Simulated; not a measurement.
Relaxed structures of CH$_{5}$BOSi, closed shell (PBE0-D4/def2-TZVP; forces vanish, vibrations not checked; lower isomers may exist, and structures with a doubtful reference or unclear bonds are left out; Å). Computed with an electronic-structure code (basis: def2-TZVPP); correlated methods freeze the cores.

Task: Rank them by CCSD(T) energy, lowest first, and give each one's height above the lowest. Links in brackets join atoms within 1.22 times the sum of their covalent radii (1.1 for two metals). (An estimate is asked for; the value comes from the calculation.)
A.
CH₅BOSi ([CH3][SiH]1[BH][O]1)
```
9
angstrom
C -0.1627 0.6190 -1.2964
B 0.7357 -0.5538 1.7100
Si -0.2832 -0.5901 0.1105
O -0.3867 0.1852 1.6764
H 0.0339 0.0867 -2.2311
H 0.6447 1.3345 -1.1338
H -1.1015 1.1666 -1.4148
H -1.4288 -1.5151 -0.0809
H 1.5412 -0.6926 2.5761
```
B.
CH₅BOSi ([CH3][B][SiH][OH])
```
9
angstrom
C -0.2144 0.5818 -1.3611
B -0.0556 0.0914 0.0708
Si 0.7432 -0.1649 1.7382
O 0.0146 0.3747 3.1281
H 0.5693 0.0504 -1.9260
H -0.0030 1.6478 -1.4890
H -1.1717 0.3331 -1.8254
H 0.0995 1.3134 3.2974
H 1.3077 -1.5154 1.9652
```
C.
CH₅BOSi ([CH3][BH][SiH][O])
```
9
angstrom
C -0.2149 0.5393 -1.2561
B -0.4623 -0.4363 -0.0798
Si 0.5129 -0.3317 1.6808
O 0.0831 0.6343 2.7790
H 0.5184 0.0040 -1.8866
H 0.2399 1.4971 -1.0009
H -1.0875 0.6925 -1.8945
H -1.2561 -1.3272 -0.2069
H 1.6664 -1.2719 1.8652
```
D.
CH₅BOSi ([BH2][CH2][SiH][O])
```
9
angstrom
C -0.0546 0.0713 -0.4988
B -0.7140 -1.3240 -0.5059
Si 0.6492 0.3508 1.2013
O -0.0090 1.1459 2.3115
H 0.8479 0.0991 -1.1242
H -0.0329 -2.3076 -0.5531
H -0.7269 0.9060 -0.7046
H -1.8982 -1.4373 -0.4063
H 1.9719 -0.3097 1.3452
```

Result: The calculation gives: A (0.000 eV), D (0.986 eV), C (1.396 eV), B (2.266 eV). Heights count from the lowest.

No T1 diagnostic of these runs exceeds 0.019. The restricted Hartree–Fock reference is unstable towards an unrestricted one at one or more of these structures.

For scale, one of the runs: CCSD(T)/def2-TZVPP, 205 basis functions, launched by `dft run in.yaml --threads 2 --pin off --events-out ev --progress --plain --max-ram 4352MiB`. Time: 69 s of wall clock on 2 CPU threads of an Arm Neoverse V2; the host was shared. Peak host memory: 2.6 GiB.
